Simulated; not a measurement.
Ideal-gas functions of C2H2N2Si, SMILES `N#C[SiH2]C#N` at 600 K and 1 bar, from a frequency run at PBE0-D4/def2-TZVP.

Molar mass 82.14 g/mol, point group C2v (symmetry number 2), electronic degeneracy 1, moments of inertia 53.045, 219.875, 266.801 u Å². Harmonic wavenumbers (cm⁻¹, unscaled): 100, 240, 260, 264, 408, 598, 616, 644, 729, 844, 927, 2290, 2302, 2342, 2344.

Use S(trans) = R[1.5 ln M + 2.5 ln T − 1.1517]; rotational temperatures θ = 24.2544 K / I; S(rot) = R[ln(√π/σ · √(T³/θAθBθC)) + 1.5]; for each mode x = 1.438777 ν̃/T, S = R[x/(eˣ − 1) − ln(1 − e⁻ˣ)] and H = RT x/(eˣ − 1); 1 cm⁻¹ = 0.0119627 kJ/mol; R = 8.31446 J/(mol·K).

Problem. By hand: the entropy, in J/(mol·K).

Solution. Translation 178.4. Rotation: θ = 0.4572, 0.1103, 0.0909 K, giving 113.6. Vibration, mode by mode: 20.21, 13.02, 12.38, 12.25, 8.82, 6.00, 5.79, 5.48, 4.65, 3.74, 3.20, 0.22, 0.22, 0.20, 0.20, in all 96.4. Electronic 0.0. Sum 388.4 J/(mol·K).

Problem. By hand: H − E and G − E in kJ/mol, counted from the electronic energy.

Solution. Zero-point energy ½ × 14908 × 0.0119627 = 89.2; thermal vibration 29.9; translation, rotation and pV give 4 RT = 20.0. H − E = 139.1 kJ/mol, and G − E = 139.1 − 600 × 388.4/1000 = -93.9 kJ/mol.

Vibration gives 25 % of the entropy, 20.2 J/(mol·K) of it from the mode under 150 cm⁻¹: soft modes count most, and the harmonic formula is weakest for them.

Wall-clock times of runs on this molecule (7 atoms): PBE0-D4/def2-TZVP relaxation, 13 s; PBE0-D4/def2-TZVP vibrational analysis, 56 s. They ran on 4 threads of Arm Neoverse V1. The hosts were shared, so the times are rough. The program was a development build.
